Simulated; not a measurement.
An input meant for C₁₀HCo₃O₉ (charge 0, singlet).

```yaml
crystal:
  periodic: [false, false, false]
  atoms:
    - {symbol: C, position_ang: [0.851452, -0.558440, 0.747576]}
    - {symbol: H, position_ang: [1.595291, -1.047264, 1.400831]}
    - {symbol: Co, position_ang: [0.937044, 1.034793, -0.289405]}
    - {symbol: C, position_ang: [2.595424, 1.389477, 0.197671]}
    - {symbol: O, position_ang: [3.682446, 1.622012, 0.517760]}
    - {symbol: C, position_ang: [0.483400, 2.381408, -1.398060]}
    - {symbol: O, position_ang: [0.212431, 3.252350, -2.106388]}
    - {symbol: C, position_ang: [1.278483, -0.136944, -1.815202]}
    - {symbol: O, position_ang: [1.920626, -0.189803, -2.792952]}
    - {symbol: Co, position_ang: [-0.046509, -1.167961, -0.815691]}
    - {symbol: C, position_ang: [-1.555807, -1.547536, 0.364717]}
    - {symbol: O, position_ang: [-2.399934, -2.341736, 0.531666]}
    - {symbol: C, position_ang: [0.752028, -2.741385, -0.796592]}
    - {symbol: O, position_ang: [1.275958, -3.772620, -0.784507]}
    - {symbol: C, position_ang: [-1.130804, -1.213747, -2.254550]}
    - {symbol: O, position_ang: [-1.820454, -1.260386, -3.179714]}
    - {symbol: Co, position_ang: [-0.885601, 0.129428, 1.109681]}
    - {symbol: C, position_ang: [-0.819714, -0.305620, 2.818388]}
    - {symbol: O, position_ang: [-0.776552, -0.591407, 3.938464]}
    - {symbol: C, position_ang: [-0.031286, 1.885339, 1.178902]}
    - {symbol: O, position_ang: [-0.077984, 2.894023, 1.771743]}
    - {symbol: C, position_ang: [-2.500427, 0.898530, 0.888989]}
    - {symbol: O, position_ang: [-3.539511, 1.387477, 0.766695]}
basis:
  gaussian: {orbitals: def2-SVP}
total_charge: 4
hamiltonian: {xc: {name: B97M-V}}
accuracy: high
output: {forces: true}
```

```sh
$ dft run in.yaml --threads 2 --pin off --events-out ev --progress --plain --max-ram 32768MiB --backend cuda --devices 0, --max-vram 18GiB
```

It prints (some lines left out):

```
Functional definition: B97M-V
8526 factors; integrals over basis functions are off by at most 1.9e-7 eV
mean field evaluation 1: about -141427.0757 eV, gradient 3.0e2 eV
mean field evaluation 2: about -138821.5054 eV, gradient 8.8e2 eV
mean field evaluation 4: about -140601.5214 eV, gradient 5.3e2 eV
mean field evaluation 8: about -141489.4285 eV, gradient 2.2e2 eV
mean field evaluation 16: about -141569.2121 eV, gradient 1.3e-2 eV
mean field evaluation 32: about -141564.5019 eV, gradient 4.1e1 eV
mean field evaluation 64: about -141563.7257 eV, gradient 3.3e1 eV
mean field evaluation 96: about -141566.3740 eV, gradient 1.5e1 eV
mean field -141569.21214887 eV, -5202.5725874125 hartree, gradient 2.6e-8 eV, S^2 0.000000; 6 other end points of the search recorded, 0 dependent functions left out
reference -141569.21216179 eV, -5202.5725878874 hartree; 105, 105 occupied and 259, 259 virtual orbitals, 8526 factors
Total energy: -141569.21216179 eV, -5202.5725878874 hartree
Atom 0 at     0.851452    -0.558440     0.747576 Å, force     0.739046    -0.481554     0.646509 eV/Å
Atom 1 at     1.595291    -1.047264     1.400831 Å, force     0.023743    -0.015471     0.020254 eV/Å
Atom 2 at     0.937044     1.034793    -0.289405 Å, force    -2.247311    -3.549824     1.426423 eV/Å
Atom 3 at     2.595424     1.389477     0.197671 Å, force     6.724030     2.232324     1.442349 eV/Å
Atom 4 at     3.682446     1.622012     0.517760 Å, force    -4.255191    -1.028362    -1.174234 eV/Å
Atom 5 at     0.483400     2.381408    -1.398060 Å, force    -0.786478     5.665894    -4.177503 eV/Å
Atom 6 at     0.212431     3.252350    -2.106388 Å, force     0.892308    -3.364226     2.669723 eV/Å
Atom 7 at     1.278483    -0.136944    -1.815202 Å, force     3.065800     0.001577    -5.763777 eV/Å
Atom 8 at     1.920626    -0.189803    -2.792952 Å, force    -2.311344     0.128681     3.781722 eV/Å
Atom 9 at    -0.046509    -1.167961    -0.815691 Å, force     0.765199     3.154734     3.021256 eV/Å
Atom 10 at    -1.555807    -1.547536     0.364717 Å, force    -5.090263    -4.066791     0.515654 eV/Å
Atom 11 at    -2.399934    -2.341736     0.531666 Å, force     3.289899     2.924008    -0.533197 eV/Å
Atom 12 at     0.752028    -2.741385    -0.796592 Å, force     2.760749    -6.639382    -0.714822 eV/Å
Atom 13 at     1.275958    -3.772620    -0.784507 Å, force    -1.979299     4.074064     0.070931 eV/Å
Atom 14 at    -1.130804    -1.213747    -2.254550 Å, force    -3.884334    -1.172892    -5.802380 eV/Å
Atom 15 at    -1.820454    -1.260386    -3.179714 Å, force     2.570714     0.314828     3.538335 eV/Å
Atom 16 at    -0.885601     0.129428     1.109681 Å, force     3.315559    -0.787709    -2.840935 eV/Å
Atom 17 at    -0.819714    -0.305620     2.818388 Å, force    -0.613800    -1.407717     7.063131 eV/Å
Atom 18 at    -0.776552    -0.591407     3.938464 Å, force    -0.037751     1.065711    -4.403027 eV/Å
Atom 19 at    -0.031286     1.885339     1.178902 Å, force    -0.708055     5.820220     2.846510 eV/Å
Atom 20 at    -0.077984     2.894023     1.771743 Å, force     0.285079    -3.868528    -2.135621 eV/Å
Atom 21 at    -2.500427     0.898530     0.888989 Å, force    -6.490331     2.833210     0.182896 eV/Å
Atom 22 at    -3.539511     1.387477     0.766695 Å, force     3.972029    -1.832794     0.319805 eV/Å
Dipole moment:     0.253041    -0.166168     0.221830 e Å
```

(1) What is wrong with this run?

Answers

(1) The charge is far from what the species holds (4 typed, 0 meant). Self-consistency was reached. The result belongs to that input, not to the species as meant. This restricted singlet of an open-shell metal wasn't tested against broken symmetry or higher spin.

The calculation behind this (23 atoms in its input) took 43 s (wall time) on one NVIDIA H100 GPU, with 2 threads of AMD EPYC 7R13. The host and GPU were shared, so the time is rough. The program was a development build.
